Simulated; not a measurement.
Saddle point of C2H10OSi, singlet (CH₆OSi ([CH3][SiH2][OH]) + CH₄ → C₂H₈Si (C[SiH2]C) + H₂O; bonds formed: Si1–C7, O2–H6; bonds broken: Si1–O2, H6–C7), PBE0-D4/def2-TZVP structure:

```tsv
atom	x (Å)	y (Å)	z (Å)
Si1	-0.8035	0.2023	-0.3156
O2	-0.1766	1.7015	0.6309
H3	-0.9711	0.0796	-1.7924
H4	-2.2006	0.6592	0.0462
C5	-0.6762	-1.3990	0.6517
H6	0.7457	1.2022	0.2911
C7	1.3562	0.3124	-0.7801
H8	-0.4068	1.7767	1.5656
H9	-1.6439	-1.9065	0.6484
H10	0.0844	-2.0780	0.2651
H11	-0.4300	-1.1877	1.6975
H12	1.3596	-0.7197	-1.1327
H13	2.2450	0.3935	-0.1336
H14	1.5176	0.9639	-1.6420
```

Energies are electronic, without zero-point energy. Barriers and step energies count from the start structure reached by relaxing down the imaginary mode; all methods use the PBE0-D4 structures, on which another method's saddle can fall below an end. Program: an electronic-structure code. Basis: def2-TZVPP, with def2-QZVPP for the basis limit. Cores are frozen in the correlated methods. B3LYP uses VWN-RPA correlation. Extrapolation: Hartree–Fock as exp(−7.88 √X), correlation as X^−2.97.

```json
{"method": "SPW92", "barrier (kJ/mol)": "223.4", "step energy (kJ/mol)": "76.7"}
{"method": "PBE-D4", "barrier (kJ/mol)": "262.7", "step energy (kJ/mol)": "80.2"}
{"method": "BLYP-D4", "barrier (kJ/mol)": "291.1", "step energy (kJ/mol)": "91.5"}
{"method": "r2SCAN-D4", "barrier (kJ/mol)": "283.5", "step energy (kJ/mol)": "90.8"}
{"method": "B97M-V", "barrier (kJ/mol)": "301.9", "step energy (kJ/mol)": "93.1"}
{"method": "PBE0-D4", "barrier (kJ/mol)": "281.2", "step energy (kJ/mol)": "83.2"}
{"method": "B3LYP-D4", "barrier (kJ/mol)": "304.2", "step energy (kJ/mol)": "93.5"}
{"method": "r2SCAN0-D4", "barrier (kJ/mol)": "?", "step energy (kJ/mol)": "91.0"}
{"method": "BHLYP-D4", "barrier (kJ/mol)": "327.2", "step energy (kJ/mol)": "98.4"}
{"method": "CAM-B3LYP-D4", "barrier (kJ/mol)": "308.1", "step energy (kJ/mol)": "96.1"}
{"method": "wB97X-V", "barrier (kJ/mol)": "302.0", "step energy (kJ/mol)": "90.5"}
{"method": "wB97M-V", "barrier (kJ/mol)": "293.6", "step energy (kJ/mol)": "89.3"}
{"method": "B2PLYP", "barrier (kJ/mol)": "?", "step energy (kJ/mol)": "96.1"}
{"method": "PBE-QIDH", "barrier (kJ/mol)": "?", "step energy (kJ/mol)": "88.6"}
{"method": "RPA on PBE", "barrier (kJ/mol)": "305.4", "step energy (kJ/mol)": "91.5"}
{"method": "HF", "barrier (kJ/mol)": "390.5", "step energy (kJ/mol)": "110.6"}
{"method": "MP2", "barrier (kJ/mol)": "298.4", "step energy (kJ/mol)": "91.8"}
{"method": "CCSD", "barrier (kJ/mol)": "318.0", "step energy (kJ/mol)": "92.9"}
{"method": "CCSD(T)", "barrier (kJ/mol)": "304.7", "step energy (kJ/mol)": "90.5"}
```

Task: Fill in the withheld barriers. (To be estimated.)

Result: Computed: B2PLYP 310.6; r2SCAN0-D4 294.1; PBE-QIDH 296.2 kJ/mol. Each is the energy of the saddle less that of the start structure, by the same method.

For comparison, the barrier by CCSD(T) at an estimated basis limit (MP2 extrapolated from triple and quadruple zeta, plus CCSD(T) − MP2 in triple zeta) is 303.6 kJ/mol.

No T1 diagnostic of these runs exceeds 0.011.

Labels in which every atom is bracketed show which atoms are joined, not bond orders.

For scale, one of the runs: CCSD(T)/def2-TZVPP, 275 basis functions, launched by `dft run in.yaml --threads 8 --pin off --events-out ev --progress --plain --max-ram 19148MiB`. Time: 110 s of wall clock on 8 CPU threads of an Arm Neoverse V1; the host was shared. Peak host memory: 7.6 GiB.
